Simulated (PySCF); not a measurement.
## NoH2: fields on a plane

Computed with PBE0 in PySCF with No Stuttgart RSC 1997 with ECP60, H def2-TZVP; scalar-relativistic core potentials, no spin–orbit coupling; density-fitted integrals.

The singlet minimum has No–H 2.030 Å (×2); H–No–H 111.7°.

The plane holds No1 at (0.00, 0.00), H2 at (2.03, 0.00), H3 at (-0.75, 1.89) Å. Columns run from x = -2.85 to 4.35 Å, rows from y = 4.05 (top) to -1.95 Å, in steps of 0.3 Å. Other isomers or separated fragments may lie lower. Core electrons replaced by a potential are absent, the electrostatic potential uses the reduced nuclear charge, and values within about 0.7 Å of such atoms have no physical meaning.

Problem. Give the electron localisation function (set to 0 where the density is under 0.005 e/Å³). Every second row and column.

Solution. 
```
0.00 0.00 0.00 0.00 0.00 0.00 0.00 0.00 0.00 0.00 0.00 0.00 0.00
0.00 0.00 0.77 0.96 0.96 0.77 0.00 0.00 0.00 0.00 0.00 0.00 0.00
0.00 0.82 1.00 1.00 1.00 0.99 0.54 0.00 0.00 0.00 0.00 0.00 0.00
0.00 0.97 1.00 1.00 1.00 1.00 0.45 0.00 0.00 0.00 0.00 0.00 0.00
0.00 0.94 1.00 1.00 1.00 0.70 0.05 0.03 0.40 0.78 0.00 0.00 0.00
0.00 0.51 0.60 0.40 0.22 0.25 0.10 0.22 0.99 1.00 0.98 0.00 0.00
0.00 0.11 0.07 0.26 0.46 0.54 0.40 0.50 1.00 1.00 1.00 0.81 0.00
0.00 0.09 0.14 0.46 0.53 0.43 0.41 0.53 1.00 1.00 1.00 0.88 0.00
0.00 0.00 0.09 0.26 0.44 0.48 0.33 0.30 1.00 1.00 1.00 0.00 0.00
0.00 0.00 0.04 0.05 0.16 0.29 0.12 0.16 0.91 0.98 0.85 0.00 0.00
0.00 0.00 0.00 0.00 0.05 0.09 0.08 0.13 0.31 0.00 0.00 0.00 0.00
```

Problem. Give the highest occupied orbital (Å^-3/2) at -5.55 eV (cut at ±0.3; overall sign arbitrary). Lower edges of the bins (Å^-3/2): '0' -0.300, '1' -0.240, '2' -0.180, '3' -0.120, '4' -0.060, '5' 0.000, '6' 0.060, '7' 0.120, '8' 0.180, '9' 0.240; top 0.30.

Solution. 
```
4444444444444444444555555
4444444444444444445555555
4444444344444444445555555
4444333333344444455555555
4443332223334444555555555
4443221012234444555555555
4433210000234445555555555
4433200000134455555555555
4433200000134455555555555
4443210000234556666655555
4443322112345667776665555
4444433445445678887765555
4444455789745799998766555
4445567995204799999866555
4455568994703799999866555
5555567872003689998766555
5555556641003578887765555
5555555542124567776665555
5555555443334556666555555
5555554444444555555555555
5555554444444555555555555
```

With an element this heavy the missing spin–orbit coupling can shift these numbers.

The PySCF run behind this (3 atoms in its input) took 2.5 s of wall time on 2 threads of Intel Xeon 6975P-C (Granite Rapids). The host was shared with other jobs, which can slow a run.
